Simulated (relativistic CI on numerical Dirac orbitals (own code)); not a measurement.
## What each ingredient does to the levels of Hs4+

Base calculation: Dirac-Coulomb-Breit CI, separate exchange-only KLI orbitals for each configuration, a model potential for QED, valence Slater integrals scaled by 0.85, P86 correlation energy added to each configuration.

Configuration list (outside the closed core [Xe] 4f14 5d10 5f14 6s2): 6p6 6d4, 6p6 6d3 7s, 6p6 6d3 7p, 6p6 6d3 6f, 6p6 6d2 7s 7p, 6p6 6d3 7d, 6p6 6d3 8s, 6p6 6d3 8p, 6p5 6d5, 6p6 6d2 6f 7s, 6p6 6d3 8d, 6p6 6d3 7f, 6p6 6d2 7s2, 6p6 6d 7s2 7p, 6p6 6d 6f 7s2, 6p6 6d 7s2 7d, 6p6 6d 7s2 8s, 6p6 6d 7s2 8p, 6p6 6d2 7s 8s, 6p6 6d 7s 7p 8s, 6p6 6d 6f 7s 8s, 6p6 6d 7s 7d 8s, 6p6 6d 7s 8s2, 6p6 6d 7s 8s 8p, 6p6 6d2 7p2, 6p6 6d 7s 7p2, 6p6 6d 7p3, 6p6 6d 6f 7p2, 6p6 6d 7p2 7d, 6p6 6d 7p2 8s, 6p6 6d 7p2 8p. Double excitations out of closed p, d and f shells are left out; levels of such configurations are missing from the list, as are those of other unlisted configurations, and high levels can miss mixing partners.

Variants: (1) valence Slater integrals scaled by 0.75; (2) no correlation estimate; (3) configuration mixing switched off. Shifts of the energy above 6p6 6d4 3P_0, in cm⁻¹, for the lowest level and the first level of each name with at least 55 % of one term (blank where a level changes its place among those of its configuration and J or its character, or is not in the variant):

```
          Level     Base     Δ(1)     Δ(2)     Δ(3)
   6p6 6d4 3P_0      0.0      0.0      0.0      0.0
   6p6 6d4 5D_1  11066.9   +431.5    +22.8   -978.9
   6p6 6d4 5D_2  17853.8   +159.1    +25.4  -1342.7
6p6 6d3 7s 5F_1  27621.9   +242.8  -2129.5  -1152.0
   6p6 6d4 5D_0  28165.3   +335.8    -86.7   +216.3
   6p6 6d4 3H_5  37098.1   -860.5    +61.8  -1819.2
   6p6 6d4 3H_6  39902.0  -1155.2    +88.4  -2213.7
6p6 6d3 7s 5F_4  47645.2   -173.7  -2148.6  -2552.4
6p6 6d3 7s 5P_1  48393.4   -592.2  -2112.3  -1955.0
   6p6 6d4 3D_1  53505.9   -802.2   -429.5   +603.9
   6p6 6d4 1I_6  56877.0  -1319.8    +35.2  -2013.4
6p6 6d3 7s 3H_6  74387.3  -1546.3  -2291.6  -2975.0
```

At this charge configurations can still be misplaced by up to about 7 % of their energy. Levels and lines within the n = 5 or 6 shells can be off by up to 10 % or somewhat more, and those that change n by about 2 %, since core polarisation is missing.

Ionisation energy from the two ground configurations alone: base 51.26 eV; valence Slater integrals scaled by 0.75 51.22 eV; no correlation estimate 49.97 eV. The NIST ASD value (semi-empirical) is 51.2 eV.

LS names give the leading component of a level, which can be under half, so a name can repeat, a term be missing and a line seem to break the LS rules.

Timing: 4 timed runs behind this needed 4.7 to 4.8 s of wall time each, on one thread of Intel Xeon 6975P-C (Granite Rapids). The hosts were shared with other jobs, which can slow a run.
